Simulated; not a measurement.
Reactions of BH8NSSi2, SMILES `NB(S)[SiH2][SiH3]`.

Computed with an electronic-structure code on PBE0-D4/def2-TZVP structures; ΔE is electronic, products minus reactants. CBS: MP2 limit from def2 TZ/QZ plus the TZ coupled-cluster correction, frozen cores. This one scheme is used for every species. DFT in def2-TZVPP. B3LYP here is the variant with VWN-RPA as its local correlation; programs differ in this. def2 core potentials past Kr. For I outer-core shells are correlated without core-valence functions, which leaves a few kJ/mol of doubt a bond. One conformer a species, not always the lowest.

| reaction | B3LYP-D4 (kcal/mol) | ωB97X-V (kcal/mol) | PBE-D4 (kcal/mol) |
| --- | --- | --- | --- |
| `NB(S)[SiH2][SiH3]` + `C=N[SiH2]N` → `[SiH3][SiH2]BS` + `N/C=N/[SiH2]N` | 19.2 | 19.1 | 17.0 |
| `NB(S)[SiH2][SiH3]` + `CBO` → `CBO[SiH2][SiH3]` + `NBS` | -20.1 | -19.7 | -14.5 |
| `NB(S)[SiH2][SiH3]` + NH₃ → `N[SiH2][SiH3]` + `NBS` | -11.3 | -11.8 | -7.6 |
| `NB(S)[SiH2][SiH3]` + `F[SiH]1[CH2][AlH]1` → `[SiH3][SiH2][SiH]1[CH2][AlH]1` + `NB(F)S` | -6.9 | -7.2 | -8.0 |
| `NB(S)[SiH2][SiH3]` + HI → `[SiH3][SiH2]I` + `NBS` | -22.5 | -23.0 | -20.6 |

(1) Give the CCSD(T)/CBS values in the same order. (An estimate is asked.)

Largest T1 diagnostic: 0.016, for `[SiH3][SiH2]BS`.

## Answers

(1) The program gave: 20.9, -19.6, -11.0, -6.4, -24.1 kcal/mol.

Wall times of runs on species here (2 to 14 atoms): PBE-D4/def2-TZVPP single point (14 runs), 0.4 to 6 s each; PBE0-D4/def2-TZVP vibrational analysis (8 runs), 3.6 s to 4.1 min each. They ran on 2 to 4 threads of various AMD EPYC, Arm Neoverse and Intel Xeon processors (where recorded). Some hosts were shared, so the times are rough. The program was a development build.
